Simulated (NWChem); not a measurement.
|  | SMILES | formula | geometry optimised at |
|---|---|---|---|
| A | C1[C@@H]([C@H]1F)O | C3H5FO | PBE0/def2-SVP |
| B | C(C[SeH])=C | C3H6Se | PBE0/def2-SVP |
| C | FC([SiH3])[SiH3] | CH7FSi2 | PBE0/def2-SVP |
| D | F[SiH2]C[SiH3] | CH7FSi2 | PBE0/def2-SVP |

Q: Rank by dipole moment, lowest first, as NWChem gives it at PW6B95/def2-SVP. Flexible species stand in one conformer each, which need not be the lowest.

A: B (1.09 D), C (1.39 D), D (1.97 D), A (2.35 D)
